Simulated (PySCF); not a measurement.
A side-by-side comparison of computed properties.

First species: C4H5N3Si.
SMILES with atom numbers: `[CH:1]#[C:2][c:3]1[n:4][nH:5][n:6][c:7]1[SiH3:8]` (hydrogens: H9 on C1; H10 on N5; H11, H12, H13 on Si8)

Second species: C3H10NPSi2.
Atom-mapped SMILES: `[CH3:1][C:2]#[C:3][Si@:4]([NH2:5])([SiH3:6])[PH2:7]` (hydrogens: H8, H9, H10 on C1; H11, H12 on N5; H13, H14, H15 on Si6; H16, H17 on P7)

Cartesian coordinates in Å at the GFN2-xTB level; atoms count from 1:
```
atom  x, y, z in Å
C1    -3.215   -1.202    0.461
C2    -1.911   -0.618    0.236
C3    -0.822   -0.138    0.034
Si4    0.870    0.618   -0.180
N5     0.916    1.871   -1.371
Si6    2.413   -1.012   -0.772
P7     1.351    1.757    1.720
H8    -3.376   -1.351    1.528
H9    -3.991   -0.542    0.075
H10   -3.284   -2.165   -0.046
H11    0.562    2.788   -1.150
H12    0.739    1.653   -2.338
H13    3.773   -0.502   -0.948
H14    2.027   -1.637   -2.041
H15    2.486   -2.087    0.220
H16    0.029    1.964    2.068
H17    1.425    0.614    2.495
```

Levels: PBE0/def2-SVPD for dipole moment, HOMO energy, LUMO energy, HOMO–LUMO gap, static isotropic polarisability and electronic spatial extent ⟨r²⟩ about the centre of nuclear charge; TDDFT PBE0/def2-SVPD for lowest singlet excitation; TDA PBE0/def2-SVPD for lowest triplet excitation (Tamm–Dancoff); GFN2-xTB for rotational constant A and rotational constant C. Geometries: GFN2-xTB. Each structure is a single optimised conformer of the isolated species, non-relativistic unless stated; the electronic structure was computed with PySCF and density fitting.

The conformers computed, where there is a choice (atom-mapped SMILES and torsion angles):
- `[CH3:1][C:2]#[C:3][Si@:4]([NH2:5])([SiH3:6])[PH2:7]`: H–N5–Si4–C3 77°, H–N5–Si4–C3 -65°, H–P7–Si4–C3 -25°, H–P7–Si4–C3 67°

Values for the first species:

```
Dipole moment                                                     : 0.32 D
HOMO energy                                                       : -7.44 eV
LUMO energy                                                       : -0.93 eV
HOMO–LUMO gap                                                     : 6.51 eV
Lowest singlet excitation                                         : 5.70 eV
Lowest triplet excitation (Tamm–Dancoff)                          : 4.06 eV
Static isotropic polarisability                                   : 91.7 au
Electronic spatial extent ⟨r²⟩ about the centre of nuclear charge : 1130 bohr²
Rotational constant A                                             : 2.012 GHz
Rotational constant C                                             : 0.985 GHz
```

**Question.** Estimate the same properties for the second species, and the change in each.

**Answer.** 
```csv
property,first,second,second less first
dipole moment,0.32 D,2.59 D,+2.27 D
HOMO energy,-7.44 eV,-6.94 eV,+0.50 eV
LUMO energy,-0.93 eV,-0.48 eV,+0.45 eV
HOMO–LUMO gap,6.51 eV,6.46 eV,-0.05 eV
lowest singlet excitation,5.70 eV,5.34 eV,-0.36 eV
lowest triplet excitation (Tamm–Dancoff),4.06 eV,4.63 eV,+0.57 eV
static isotropic polarisability,91.7 au,130.9 au,+39.2 au
electronic spatial extent ⟨r²⟩ about the centre of nuclear charge,1130 bohr²,1850 bohr²,+720 bohr²
rotational constant A,2.012 GHz,1.440 GHz,-0.572 GHz
rotational constant C,0.985 GHz,0.684 GHz,-0.301 GHz
```

On the first: The polarisability is 13.59 Å³ as a volume (1 au = 0.148185 Å³), or 1.43 au for each of the 64 electrons. No computed singlet falls in the visible range (750 to 380 nm, 1.65 to 3.26 eV); S1 lies 2.44 eV above its blue end.

On the second: The principal polarisabilities are 106.6, 130.3 and 155.7 au; their mean is the isotropic value. The 8 singlets span 5.34 to 6.49 eV, and their oscillator strengths add up to 0.28. GFN2-xTB frequencies show an imaginary mode (26i cm⁻¹), so this geometry is no minimum at that level.

Of two timed runs behind this (TDDFT PBE0/def2-SVPD; inputs of 13 to 17 atoms), the shorter needed 40 s of wall time and the longer 86 s, on one thread of Arm Neoverse N1 or Arm Neoverse V1. The hosts were shared with other jobs, which can slow a run.
